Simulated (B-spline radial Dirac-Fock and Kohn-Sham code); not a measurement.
These are calculated numbers from a B-spline atomic structure program; the model is one-electron (LDA, Dirac) transition rates at Dirac-Fock energies. Free neutral atoms.

Q: Order these holes by natural width, smallest first.
A. Ac L3 (2p3/2)
B. Ca K (1s)
C. Ta M5 (3d5/2)
D. Sb M4 (3d3/2)
E. Ba K (1s)

A: D (0.529 eV), B (0.770 eV), C (1.77 eV), A (7.48 eV), E (12.9 eV).
